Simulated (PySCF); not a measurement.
**Spinor energies of Rn⁺ (radon, charge +1)**

Start: [Xe] 4f14 5d10 6s2 6p5; 6p1/2 filled at m_j = +1/2; 6p3/2 filled at m_j = -3/2, -1/2, +1/2, +3/2. Calculated with PySCF 2.14 in x2c-QZVPPall-2c: generalised Hartree-Fock with the X2C-1e Hamiltonian and a Gaussian nucleus; one run each with spin-orbit coupling (SO) screened by Boettger's factors, then bare. This is a chosen level, not necessarily the ground level.

```csv
spinor shell,electrons,"ε, screened SO (eV)","ε, bare SO (eV)",weight of nominal j (bare SO),"rms radius, bare SO (bohr)"
1s1/2,2,-98942.8,-98939.7,1.000,0.0169
2s1/2,2,-18186.5,-18185.4,1.000,0.0683
2p1/2,2,-17473.1,-17534.1,1.000,0.0573
2p3/2,4,-14717.4,-14700.3,1.000,0.0664
3s1/2,2,-4544.9,-4544.6,1.000,0.174
3p1/2,2,-4222.5,-4236.1,1.000,0.166
3p3/2,4,-3590.9,-3586.9,1.000,0.184
3d3/2,4,-3073.3,-3084.2,1.000,0.160
3d5/2,6,-2941.0,-2934.1,1.000,0.165
4s1/2,2,-1133.1,-1133.0,1.000,0.379
4p1/2,2,-989.79,-993.29,1.000,0.380
4p3/2,4,-828.85,-827.83,1.000,0.416
4d3/2,4,-596.76,-599.29,1.000,0.419
4d5/2,6,-565.98,-564.40,1.000,0.432
4f5/2,6,-260.46,-262.48,1.000,0.437
4f7/2,8,-253.16,-251.64,1.000,0.445
5s1/2,2,-238.69,-238.67,1.000,0.821
5p1/2,2,-184.29,-185.04,1.000,0.867
5p3/2,4,-150.80,-150.59,1.000,0.951
5d3/2,4,-69.603,-70.010,1.000,1.12
5d5/2,6,-64.882,-64.642,1.000,1.17
6s1/2,2,-37.876,-37.880,0.998,1.99
6p1/2,1,-24.542,-24.648,1.000,2.27
6p3/2,4,-18.992,-18.972,0.999,2.59
```

```
   quantity   screened SO       bare SO
E (hartree)  -23589.60792  -23592.67200
        M_J           1/2           1/2
       ⟨J²⟩         0.765         0.765
       ⟨L²⟩         2.317         2.338
       ⟨S²⟩         1.041         1.063
```

Each row is a mean over spinors that exchange with the open shell spreads, by up to 1.088 eV (6s1/2).

Breit and QED terms are absent; they matter most for the inner s and p1/2 levels.

Densities and radii are taken from the X2C orbitals without a picture-change correction, which distorts them close to the nucleus.

Time and hardware: of two timed runs behind this, the shorter took 14 s of wall time and the longer 15 s, on 4 threads of Arm Neoverse V2. The hosts were shared, so the times are rough. Work shared with other runs, such as the integrals, isn't counted.
